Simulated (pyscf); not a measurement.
H₃Si–O–Ta(Cl)(Cl)(Cl)–Cl (SMILES [SiH3][O][Ta]([Cl])([Cl])([Cl])[Cl]), singlet

Gas-phase minimum from PySCF at ωB97X-D3(BJ)/def2-SVP, one conformer. 

```
O
Si 1 1.6856
H 2 1.4859 1 107.94
H 2 1.4859 3 110.98 1 118.09
H 2 1.4860 3 110.98 4 123.90
Ta 1 1.8712 5 144.45 2 179.46
Cl 6 2.2898 1 90.28 5 123.03
Cl 6 2.2902 1 90.21 5 -117.19
Cl 6 2.2921 1 89.82 5 2.96
Cl 6 2.3369 7 90.06 1 179.60
```
Charge 0, spin multiplicity 1.

Properties at ωB97X-D3(BJ)/def2-SVP:

```json
{
  "harmonic_wavenumbers_unscaled": "9, 12, 59, 76, 79, 155, 156, 165, 257, 259, 356, 403, 407, 415, 416, 728, 728, 943, 964, 964, 1046, 2289, 2294, 2294 cm⁻¹",
  "zero_point_energy": "22.1 kcal/mol",
  "rotational_symmetry_number": "3",
  "dipole_moment": "3.54 D"
}
```

Single-point totals, which compare only within one level:

```json
[
 {"level": "ωB97X-D3(BJ)/def2-TZVP", "total energy (hartree)": "-2264.89890"},
 {"level": "PBE/def2-TZVP", "total energy (hartree)": "-2263.84390"},
 {"level": "r²SCAN/def2-TZVP", "total energy (hartree)": "-2264.65189"},
 {"level": "B3LYP-D3(BJ)/def2-TZVP", "total energy (hartree)": "-2264.91972"},
 {"level": "PBE0-D3(BJ)/def2-TZVP", "total energy (hartree)": "-2263.98289"},
 {"level": "M06-2X/def2-TZVP", "total energy (hartree)": "-2264.57104"},
 {"level": "ωB97M-D3(BJ)/def2-TZVP", "total energy (hartree)": "-2265.00435"}
]
```

The lowest mode is so soft that the shape along it may change with the basis. Elements past Kr carry the def2 core potentials, without spin-orbit coupling.
